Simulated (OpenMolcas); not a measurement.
# At V: effect of the basis set

```yaml
Program: OpenMolcas 26.06
Method: RASSCF
Active_space: 3 electrons in 9 orbitals (RAS2 6s 6p; RAS3 6d, at most 2 electrons)
State_averaging: 2S+1 = 4 odd, 1 root; 2S+1 = 2 odd, 11 roots; 2S+1 = 4 even, 3 roots; 2S+1 = 2 even, 9 roots
Spin-orbit_coupling: RASSI with atomic mean-field integrals over the reference wave functions, term energies averaged over their components
```

A. ANO-R2 [8s7p5d3f1g], X2C, finite nucleus; cost roughly 16 core-seconds
B. ANO-RCC-VTZP [8s7p5d3f2g], DKH2, point nucleus; cost of the order of 30 core-seconds
C. ANO-RCC-VQZP [9s8p6d4f3g], DKH2, point nucleus; cost roughly 30 core-seconds
D. ANO-RCC [11s10p9d6f4g], DKH2, point nucleus; cost roughly 90 core-seconds

Energies in cm⁻¹ above 6s² 6p ²P°_1/2.

| Level | A | B | C | D |
| --- | --- | --- | --- | --- |
| 6s² 6p ²P°_1/2 | 0.0 | 0.0 | 0.0 | 0.0 |
| 6s² 6p ²P°_3/2 | 30680 | 31815 | 29968 | 30900 |
| 6s 6p² ⁴P_1/2 | 90887 | 91098 | 90792 | 90242 |
| 6s 6p² ⁴P_3/2 | 109083 | 110159 | 108335 | 108495 |
| 6s 6p² ⁴P_5/2 [67 %] | 119643 | 120893 | 118830 | 119154 |
| 6s 6p² ²D_3/2 | 134510 | 135156 | 133658 | 133950 |

Among A to D the level of the table that moves most is 6s 6p² ⁴P_5/2 [67 %], by 2100 cm-1 (lowest in C, highest in B).

The run also gave levels led by 6s 6p 6d, which use shells meant for correlation; these and all levels above them are left out. Spin-orbit splittings of 6p shells tend to come out small when the coupling is added on scalar orbitals. Some terms mix strongly with configurations of 6d, whose occupation reaches 0.26 (6s 6p² ²D) (figures for A; the like holds for B, C, D). Only configurations of the active space appear. Levels that lie high or do not pair safely by name in every column are left out.

A share in square brackets marks a mixed level and gives the weight of the term that names it, the lowest over the columns. ° marks odd parity.
